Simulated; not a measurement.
Correlation energies from several functionals, in hartree. Species: Mn+ [Ar] 3d5 4s1; Po4+ [Hg]; Be+ [He] 2s1. Calculated with a radial shooting solver on a logarithmic mesh with Libxc functionals: non-relativistic Kohn-Sham, LDA (Slater exchange, Perdew-Wang correlation), spin-polarised, spherical densities, point nucleus. Every spin shell is full or empty, so the densities are truly spherical. Functionals are evaluated on that one density, not self-consistently.

functional       Mn+     Po4+        Be+
PW92         -1.9971  -8.5824   -0.17228
VWN5         -2.0072  -8.6171   -0.17312
PBE          -1.0131  -5.0410  -0.053690
LYP          -1.0399  -4.4369  -0.061535
P86          -1.1480  -5.6624  -0.054592
PW91         -1.1071  -5.4126  -0.061737
AM05         -1.8322  -8.0973   -0.15060
TPSS         -1.0143  -5.0394  -0.051880
revTPSS      -1.0324  -5.0781  -0.054803
SCAN         -1.0191  -5.0671  -0.050331
B95          -1.1970  -6.3017  -0.061788
Tao-Mo      -0.95424  -4.9334  -0.036904

Run times: 3 timed runs behind this took 0.12 to 0.41 s of wall time each, on one thread (processor not recorded).
